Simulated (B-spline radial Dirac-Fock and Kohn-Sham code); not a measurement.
Level of theory: Dirac-Fock energy differences between relaxed states, corrected for Breit and QED terms; an atomic code on a B-spline grid. The model has no electron correlation.

Question: An atom or ion in its tabulated ground configuration has these computed binding energies (the last is its least bound level). Which is it?

```
level  binding energy (eV)
    K              19109.7
   L1               2827.1
   L2               2589.5
   M1                591.6
   M4                327.0
   N1                167.5
 N2,3                138.2
```

Answer: Nb⁷⁺: Z = 41 with 34 electrons, [Ar] 3d10 4s2 4p4. The hydrogen-like estimate √(E/Ry) = 37.5 for the K level lies 3.5 below Z (screening lowers it, relativity raises it); the outermost level, at 138.2 eV, points to the charge.

Question: An atom or ion in its tabulated ground configuration has these computed binding energies (the last is its least bound level). Which is it?

```tsv
level	binding energy (eV)
K	124110.9
L2	26925.2
L3	22888.1
M1	10499.3
M2	10165.9
M3	9135.1
M4,5	8577.8
```

Answer: Np⁷⁰⁺: Z = 93 with 23 electrons, [Ar] 3d5. The hydrogen-like estimate √(E/Ry) = 95.5 for the K level lies 2.5 above Z (screening lowers it, relativity raises it); the outermost level, at 8577.8 eV, points to the charge.
